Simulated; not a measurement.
`B[CH]([AlH2])BN` + HCl → `NBCl` + `B[CH2][AlH2]`  (ligand exchange at a B–C bond)

Calculated with an electronic-structure code (gas phase, PBE0-D4/def2-TZVP geometries, no zero-point term in ΔE). CCSD(T)/CBS adds triple-zeta CCSD(T) − MP2 to the extrapolated MP2 energy (def2 sets, frozen cores). This one scheme is used for every species. Functionals use def2-TZVPP. Each species was taken in one conformer, which may not be the lowest.

```tsv
level	ΔE (eV)
ωB97M-V	-0.56
SCS-MP2/def2-TZVPP	-0.63
HF/def2-QZVPP	-0.92
HF/CBS(def2)	-0.92
```

Task: What does CCSD(T)/CBS give? (Best estimate.)

Result: The calculation gave: -0.56 eV. The listed levels differ from it by 0.00, -0.07, -0.36, -0.36 eV.

Largest T1 diagnostic among the species: 0.013.

The D4 term adds +0.09 eV with B3LYP and +0.05 eV with PBE0; it sums over pairs of atoms, weighted by their polarisabilities, and B3LYP, whose exchange is more repulsive, gets the larger term. In def2-TZVPP, CCSD(T) changes the Hartree–Fock value by +0.37 eV (the triples alone add +0.05 eV) and MP2 changes it by +0.36 eV.

B3LYP here is the variant with VWN-RPA as its local correlation; programs differ in this.

CCSD(T)/CBS has its own doubt, a few kJ/mol and more with outer-core shells, so smaller differences from it don't rank the levels.

Wall-clock times of runs on species here (2 to 9 atoms): CCSD(T)/def2-QZVPP single point, 0.95 s; PBE0-D4/def2-TZVP vibrational analysis (3 runs), 1.5 to 80 s each. They ran on 2 threads of Arm Neoverse V2 (where recorded). Some hosts were shared, and the program was a development build.
